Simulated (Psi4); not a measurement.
Here is a job for Psi4.
```
memory 2 GB

molecule mol {
0 2
O    -1.033001   -0.394127   -0.001684
C    -0.027094    0.410480   -0.012843
O     1.156494    0.255967    0.007521
H    -0.825381   -1.357600    0.030367
}

set {
  basis cc-pvdz
  reference uks
}

energy('b3lyp')
print_variables()
```

Q: Predict the total energy from B3LYP/cc-pVDZ in Psi4 1.11.

A: -189.1059 Eh

Q: What is the computed number of basis functions (B3LYP/cc-pVDZ)?

A: 47

Q: Give the nuclear repulsion energy at the level B3LYP/cc-pVDZ.

A: 63.4092 Eh

Q: Estimate the dipole moment that B3LYP/cc-pVDZ returns for this input.

A: 2.35 D

Q: What <S^2> does B3LYP/cc-pVDZ give?

A: 0.753

These values belong to the state on which the SCF converged, which isn't shown to be the lowest.
